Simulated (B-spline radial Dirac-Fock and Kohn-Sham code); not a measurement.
These are calculated numbers from an atomic code on a B-spline grid; the model is multi-electron Dirac-Fock with separately optimised hole states, Breit and Lamb-shift corrections added in first order. Free neutral atoms.

Question: Order these X-ray lines by photon energy, lowest first.
A. Fm Lℓ
B. Fr Lβ7
C. Pu Lγ5
D. Au Lγ5
E. Ge Kβ1
F. Po Lβ2

Answer: E (10979.4 eV), D (12965.9 eV), F (13336.2 eV), A (13651.6 eV), B (14788.4 eV), C (20700.0 eV).
